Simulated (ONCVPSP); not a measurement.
**Scattering properties, ONCV potential for Ra (Z = 88)**

Ra, optimised norm-conserving Vanderbilt (ONCV), made with ONCVPSP 4.0.1 (Wu-Cohen, scalar-relativistic). Core [Xe] 4f14 5d10, reference 6s2 6p6 6d0.5 7s1.5. Waves: 6s+7s: rc 2.75 bohr, ncon 4, nbas 8, qcut 5.4 1/bohr, 2 projectors; 6p: rc 3.30 bohr, ncon 4, nbas 8, qcut 4.9 1/bohr, 2 projectors, debl 3.6 Ha; 6d: rc 3.25 bohr, ncon 3, nbas 6, qcut 3.1 1/bohr, 2 projectors, debl 3.3 Ha; f scattering state at 0.09 Ha: rc 3.20 bohr, ncon 3, nbas 7, qcut 3.9 1/bohr, 1 projector. Local part: polynomial inside 2.50 bohr (lpopt 5, dvloc0 1 Ha). Core correction: Teter function, fcfact 4.75, rcfact 1.45.

The phase is arctan(r·R′/R) of the radial function R(r), unwrapped; energies in Ha, scanned from -3 to 5 Ha. A pole is an energy at which the radial function vanishes at the test radius. The pseudo phase is shifted by a multiple of π to meet the all-electron one at the reference energy, and phase errors are pseudo minus all-electron; the curves can meet again beyond the range given. Levels narrower than the energy grid can be missing from the lists of poles. n/a: not evaluated, since a narrow level or a reset projector energy made the automatic matching unsafe.

For each channel, where are the poles, and over which energies does the pseudopotential scatter like the atom?

```
channel  radius (bohr)  reference energy (Ha)  poles, all-electron      poles, pseudo  unbroken range about the reference energy with phases within 0.05 rad  phase error 1 Ha above the reference energy (rad)
      s           2.80                  -0.12          -1.14, 2.31        -1.14, 2.28                                                              below 3.7                                             -0.001
      p           3.35                  -0.60          -0.48, 1.81  -0.48, 1.76, 4.79                                                              below 0.1                                             -0.269
      d           3.31                  -0.04           0.49, 3.04         0.49, 3.04                                                                    n/a                                                n/a
      f           3.25                   0.09     0.29, 1.96, 4.88         0.32, 3.42                                                              below 0.3                                             +1.551
```

Phases in the p channel:

```json
{"E (Ha)": "-2.98", "all-electron": "1.421", "pseudo": "1.421"}
{"E (Ha)": "-2.54", "all-electron": "1.404", "pseudo": "1.404"}
{"E (Ha)": "-2.10", "all-electron": "1.380", "pseudo": "1.379"}
{"E (Ha)": "-1.66", "all-electron": "1.339", "pseudo": "1.338"}
{"E (Ha)": "-1.22", "all-electron": "1.250", "pseudo": "1.247"}
{"E (Ha)": "-0.78", "all-electron": "0.457", "pseudo": "0.439"}
{"E (Ha)": "-0.34", "all-electron": "-1.705", "pseudo": "-1.710"}
{"E (Ha)": "0.10", "all-electron": "-2.065", "pseudo": "-2.116"}
{"E (Ha)": "0.54", "all-electron": "-3.779", "pseudo": "-3.958"}
{"E (Ha)": "0.98", "all-electron": "-4.489", "pseudo": "-4.518"}
{"E (Ha)": "1.42", "all-electron": "-4.640", "pseudo": "-4.653"}
{"E (Ha)": "1.86", "all-electron": "-4.719", "pseudo": "-4.727"}
{"E (Ha)": "2.30", "all-electron": "-4.791", "pseudo": "-4.795"}
{"E (Ha)": "2.74", "all-electron": "-4.907", "pseudo": "-4.909"}
{"E (Ha)": "3.18", "all-electron": "-5.488", "pseudo": "-5.497"}
{"E (Ha)": "3.62", "all-electron": "-7.485", "pseudo": "-7.520"}
{"E (Ha)": "4.06", "all-electron": "-7.712", "pseudo": "-7.738"}
{"E (Ha)": "4.50", "all-electron": "-7.784", "pseudo": "-7.816"}
{"E (Ha)": "4.94", "all-electron": "-7.825", "pseudo": "-7.876"}
```

The ONCVPSP run behind this took 7.2 s on one thread (processor not recorded).
